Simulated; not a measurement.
`C#C[SiH](OC)OC`, charge 0, multiplicity 1.

(1) Give a relaxed structure at PBE0-D4/def2-TZVP (the Gaussian-basis code of the program). (An estimate is asked.)

Answers

(1) The program gave:
```xyz
15

C     0.074   -0.389   -2.627
C     0.085   -0.127   -1.449
Si    0.117    0.304    0.332
O    -1.386    0.316    0.947
C    -2.438    1.108    0.446
O     0.917   -0.827    1.180
C     2.234   -1.244    0.903
H     0.062   -0.624   -3.667
H     0.764    1.635    0.450
H    -2.209    2.177    0.521
H    -2.655    0.868   -0.600
H    -3.328    0.903    1.044
H     2.949   -0.424    1.028
H     2.491   -2.038    1.606
H     2.323   -1.636   -0.116
```
Point group Cs.
This is one stationary point; other conformers may exist.

Wall-clock time of a run on this molecule (15 atoms): PBE0-D4/def2-TZVP relaxation, 39 s. It ran on one NVIDIA H100 GPU, with 2 threads of AMD EPYC 7R13. The host and GPU were shared, and the program was a development build.
